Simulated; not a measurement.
Computed with an electronic-structure code on PBE0-D4/def2-TZVP structures; ΔE is electronic, products minus reactants. CBS: MP2 limit from def2 TZ/QZ plus the TZ coupled-cluster correction, frozen cores. This one scheme is used for every species. DFT in def2-TZVPP. B3LYP here is the variant with VWN-RPA as its local correlation; programs differ in this. For Ge outer-core shells are correlated without core-valence functions, which leaves a few kJ/mol of doubt a bond. Scalar relativity is left out up to krypton. One conformer a species, not always the lowest.

Consider the ligand exchange at a Ge–C bond: `C=[C](F)[GeH2][CH3]` + `BO` → `B[O][GeH2][CH3]` + `C=CF`.

`C=[C](F)[GeH2][CH3]`:

```xyz
12

C     0.307   -1.165    1.562
C    -0.749   -0.893    0.814
F    -1.927   -1.492    1.096
Ge   -0.818    0.324   -0.719
C     0.950    1.097   -0.989
H     0.249   -1.856    2.396
H     1.255   -0.692    1.347
H    -1.274   -0.479   -1.950
H    -1.866    1.410   -0.422
H     0.932    1.780   -1.839
H     1.261    1.653   -0.104
H     1.680    0.313   -1.191
```

`BO`:

Cartesian coordinates in Å:
```
B -0.306 0.282 0.062
O 0.925 -0.250 0.190
H -0.509 1.315 0.630
H -1.147 -0.269 -0.597
H 1.036 -1.078 -0.285
```

`B[O][GeH2][CH3]`:

Cartesian coordinates in Å:
```
B 0.662 -1.646 1.011
O 0.698 -0.353 1.352
Ge 0.099 1.065 0.410
C -0.681 0.499 -1.274
H 0.187 -2.008 -0.039
H 1.119 -2.445 1.785
H -0.924 1.739 1.338
H 1.338 1.954 0.220
H -1.033 1.380 -1.815
H -1.524 -0.169 -1.103
H 0.059 -0.017 -1.886
```

`C=CF`:

Z-matrix (Å, degrees):
```
C
C 1 1.316
H 1 1.081 2 119.2
H 1 1.082 2 121.6 3 -180.0
F 2 1.336 1 122.3 3 180.0
H 2 1.084 1 125.7 3 0.0
```

| level | ΔE (kJ/mol) | difference from CCSD(T)/CBS |
| --- | --- | --- |
| PBE-D4 | -37.3 | 6.0 |
| r2SCAN-D4 | -44.4 | -1.1 |
| PBE0-D4 | -40.1 | 3.2 |
| ωB97X-V | -46.1 | -2.8 |
| ωB97M-V | -44.1 | -0.8 |
| B2PLYP | -48.8 | -5.5 |
| r2SCAN | -44.9 | -1.6 |
| B3LYP | -49.0 | -5.7 |
| MP2/def2-TZVPP | -44.4 | -1.1 |
| SCS-MP2/def2-TZVPP | -49.0 | -5.7 |
| CCSD/def2-TZVPP | -46.9 | -3.6 |
| CCSD(T)/def2-TZVPP | -44.8 | -1.5 |
| HF/def2-QZVPP | -64.8 | -21.5 |
| HF/CBS(def2) | -65.0 | -21.7 |
| MP2/CBS(def2) | -42.9 | 0.4 |
| CCSD/CBS(def2) | -45.4 | -2.1 |
| CCSD(T)/CBS | -43.3 | 0 |

Largest T1 diagnostic among the species: 0.014.

In def2-TZVPP, CCSD(T) changes the Hartree–Fock value by +18.3 kJ/mol (the triples alone add +2.1 kJ/mol) and MP2 changes it by +18.7 kJ/mol.

CCSD(T)/CBS has its own doubt, a few kJ/mol and more with outer-core shells, so smaller differences from it don't rank the levels.

Wall-clock times of runs on species here (5 to 12 atoms): PBE-D4/def2-TZVPP single point (4 runs), 0.75 to 3.2 s each on 2 to 4 threads; B97M-V/def2-TZVPP single point (2 runs), 2.5 to 3.7 s each on 2 threads; wB97X-V/def2-TZVPP single point (4 runs), 2.3 to 10 s each on 2 to 4 threads; PBE0-D4/def2-TZVP vibrational analysis (2 runs), 13 to 30 s each on 2 threads; PBE0-D4/def2-TZVP relaxation (4 runs), 3.9 s to 1.7 min each on 2 to 4 threads; CCSD(T)/def2-TZVPP single point (4 runs), 2.5 s to 6.8 min each on 2 to 4 threads. The processor was Arm Neoverse V1 (where recorded). Some hosts were shared, so the times are rough. The program was a development build.
